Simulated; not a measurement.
# Match the barriers

Saddle point of CH8AlNO, closed shell (CH₆AlNO ([CH3][Al]([NH2])[OH]) + H₂ → CH₅AlO ([CH3][AlH][OH]) + NH₃ (still joined by a long Al–N bond); bonds formed: Al1–H6, N2–H5; bonds broken: H5–H6; bonds weakened to dative contacts: Al1–N2), PBE0-D4/def2-TZVP structure:

```
12
angstrom
Al -0.1677 0.1304 -0.3771
N 1.4611 0.6042 0.4841
C -1.0604 -1.4448 0.3215
O -0.2862 0.5270 -2.0283
H 0.3709 1.3976 0.7941
H -0.6101 1.6002 0.6203
H 1.8614 0.0458 1.2258
H 2.1959 1.1059 0.0040
H -1.0077 -1.4972 1.4130
H -0.6057 -2.3595 -0.0728
H -2.1173 -1.4651 0.0423
H -0.0342 1.3556 -2.4271
```

Basis: def2-TZVPP, with def2-QZVPP for the basis limit; cores frozen in the correlated methods. Extrapolation: Hartree–Fock as exp(−7.88 √X), correlation as X^−2.97. Four methods, as single points on the PBE0-D4 structures, gave these electronic barriers from the start structure: 0.806, 0.902, 1.045, 1.362 eV.

Question: The methods were, in alphabetical order, BHLYP-D4, BLYP-D4, HF, PBE0-D4. Which gave which? (Judge from chemistry; the calculation decides.)

Answer: Computed: PBE0-D4 0.806; BLYP-D4 0.902; BHLYP-D4 1.045; HF 1.362 eV. For comparison, CCSD(T) at an estimated basis limit (MP2 extrapolated from triple and quadruple zeta, plus CCSD(T) − MP2 in triple zeta) gives 1.023 eV.

T1 diagnostic: at most 0.011.

Labels in which every atom is bracketed show which atoms are joined, not bond orders.

For scale, one of the runs: CCSD(T)/def2-TZVPP, 247 basis functions (an equivalent command: `dft run in.yaml --threads 4`). The run took 110 s on 4 CPU threads (shared host), with 5.1 GiB of host memory at its peak.
